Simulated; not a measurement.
Reactions of C₂H₉AlOSi, SMILES `C[SiH2][AlH][CH2]O`.

Program: an electronic-structure code. Geometries: PBE0-D4/def2-TZVP. ΔE: electronic, gas phase. CCSD(T)/CBS is the MP2 limit (def2-TZVPP, def2-QZVPP) plus CCSD(T) − MP2 in def2-TZVPP, frozen cores. This one scheme is used for every species. Each species was taken in one conformer, which may not be the lowest. Close contacts that the SMILES don't draw, and that count in the energies: Cl···Al 2.46 Å in `C[SiH2][AlH][CH2]Cl`.

Order these by ΔE at CCSD(T)/CBS, lowest first. (An estimate is asked.)
A. `C[SiH2][AlH][CH2]O` + H₂ → `[CH3][AlH][SiH2]C` + H₂O
B. `C[SiH2][AlH][CH2]O` + `O[SiH3]` → `C[SiH2][AlH][O][SiH3]` + CH₃OH
C. `C[SiH2][AlH][CH2]O` + `CCl` → `C[SiH2][AlH][CH2]Cl` + CH₃OH
D. `C[SiH2][AlH][CH2]O` + HCl → `O[CH2][AlH][Cl]` + `C[SiH3]`
E. `C[SiH2][AlH][CH2]O` → `CO[CH2][AlH][SiH3]`
F. `C[SiH2][AlH][CH2]O` + H–F → `C[SiH2][AlH][F]` + CH₃OH

F (-49.1 kcal/mol), B (-44.0 kcal/mol), D (-40.2 kcal/mol), A (-33.0 kcal/mol), C (-7.5 kcal/mol), E (+19.1 kcal/mol).

Largest T1 diagnostic: 0.012, for `C[SiH2][AlH][F]`.

Wall-clock times of runs on species here (2 to 14 atoms): CCSD(T)/def2-QZVPP single point (6 runs), 0.15 to 87 s each on 2 threads; MP2/def2-QZVPP single point (8 runs), 4.3 to 45 s each on 2 to 4 threads. They ran on various Arm Neoverse and Intel Xeon processors (where recorded). Some hosts were shared, and the program was a development build.
